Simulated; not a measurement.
Tuning the range parameter of LC-ωPBE so that −HOMO meets the ionisation energy; basis def2-SVP. System: [Fe(1,2-C2B9H11)2]2- (C4H22B18Fe²⁻). The state is a singlet with charge -2. Geometry: r2SCAN-D4/def2-SVP. The ionised state is a doublet.

Geometry of the singlet:

| atom | x (Å) | y (Å) | z (Å) |
| --- | --- | --- | --- |
| Fe1 | 0.001 | -0.002 | 0.002 |
| C2 | 0.038 | -1.991 | -0.345 |
| B3 | -0.260 | 0.116 | -2.075 |
| B4 | -1.290 | -2.524 | -2.717 |
| B5 | 0.041 | -1.383 | -3.022 |
| B6 | 0.260 | -2.717 | -1.890 |
| B7 | -2.414 | -1.733 | -1.575 |
| C8 | 0.763 | -1.117 | -1.499 |
| B9 | -1.238 | -2.926 | -0.985 |
| B10 | -1.790 | -0.088 | -1.186 |
| B11 | -1.538 | -1.426 | -0.038 |
| B12 | -1.617 | -0.772 | -2.845 |
| H13 | 0.673 | -2.479 | 0.399 |
| H14 | 0.194 | 1.110 | -2.596 |
| H15 | -1.630 | -3.339 | -3.548 |
| H16 | 0.739 | -1.360 | -4.010 |
| H17 | 1.100 | -3.574 | -2.012 |
| H18 | -3.600 | -1.997 | -1.588 |
| H19 | 1.853 | -1.055 | -1.482 |
| H20 | -1.461 | -4.014 | -0.505 |
| H21 | -2.608 | 0.804 | -1.024 |
| H22 | -2.078 | -1.632 | 1.025 |
| H23 | -2.208 | -0.319 | -3.804 |
| C24 | -0.762 | 1.115 | 1.500 |
| B25 | 1.539 | 1.421 | 0.039 |
| B26 | 1.289 | 2.527 | 2.714 |
| B27 | 1.237 | 2.924 | 0.980 |
| B28 | -0.262 | 2.716 | 1.885 |
| B29 | 1.617 | 0.776 | 2.848 |
| C30 | -0.038 | 1.987 | 0.343 |
| B31 | -0.041 | 1.386 | 3.022 |
| B32 | 1.791 | 0.087 | 1.191 |
| B33 | 0.261 | -0.116 | 2.079 |
| B34 | 2.414 | 1.735 | 1.575 |
| H35 | -1.853 | 1.052 | 1.482 |
| H36 | 2.080 | 1.625 | -1.025 |
| H37 | 1.628 | 3.346 | 3.542 |
| H38 | 1.459 | 4.010 | 0.497 |
| H39 | -1.103 | 3.573 | 2.004 |
| H40 | 2.209 | 0.328 | 3.809 |
| H41 | -0.673 | 2.472 | -0.402 |
| H42 | -0.740 | 1.366 | 4.010 |
| H43 | 2.611 | -0.804 | 1.033 |
| H44 | -0.192 | -1.108 | 2.604 |
| H45 | 3.599 | 2.000 | 1.588 |

Single mean-field runs in def2-SVP are fitted with def2-universal-jkfit. A multiply charged anion in the gas phase is held together partly by the finite basis. Removing one electron lowers the energy by 0.21 eV at PBE0-D4/def2-TZVP, so it isn't bound. The restricted singlet is unstable towards broken spin symmetry in Hartree–Fock (as tested in another run); at LC-ωPBE (ω = 0.10 bohr⁻¹)/def2-SVP, LC-ωPBE (ω = 0.15 bohr⁻¹)/def2-SVP, LC-ωPBE (ω = 0.20 bohr⁻¹)/def2-SVP, LC-ωPBE (ω = 0.30 bohr⁻¹)/def2-SVP this wasn't settled. At LC-ωPBE (ω = 0.10 bohr⁻¹)/def2-SVP, LC-ωPBE (ω = 0.15 bohr⁻¹)/def2-SVP the highest occupied level of the charge -2 singlet lies above zero (up to 0.74 eV). Energy differences disagree on whether the electron is bound (positive means bound): -0.10 eV (vertical, to the charge -1 doublet, at LC-ωPBE (ω = 0.10 bohr⁻¹)/def2-SVP), but 0.30 eV at LDA (SPW92)/def2-TZVP.

```
ω (1/bohr)  HOMO (eV)  LUMO (eV)  vertical IE (eV)  HOMO + IE (eV)
       0.1       0.74       5.85             -0.10            0.64
      0.15       0.16       6.36             -0.08            0.08
       0.2      -0.31       6.76             -0.08           -0.38
       0.3      -1.05       7.32             -0.08           -1.14
```

Problem. Where does the tuning condition hold?

Solution. Near ω = 0.16 bohr⁻¹, by linear interpolation.

Time and hardware: 8 timed runs behind this (inputs of 45 atoms) took 5.5 to 15 s of wall time each (median 8.8 s), on one NVIDIA H100 GPU, with 2 threads of AMD EPYC 7R13. Launch command: `dft run in.yaml --threads 2 --pin off --events-out ev --progress --plain --max-ram 22528MiB --backend cuda --devices 0, --max-vram 18GiB`. The hosts and some GPUs were shared with other jobs. The program was a development build.
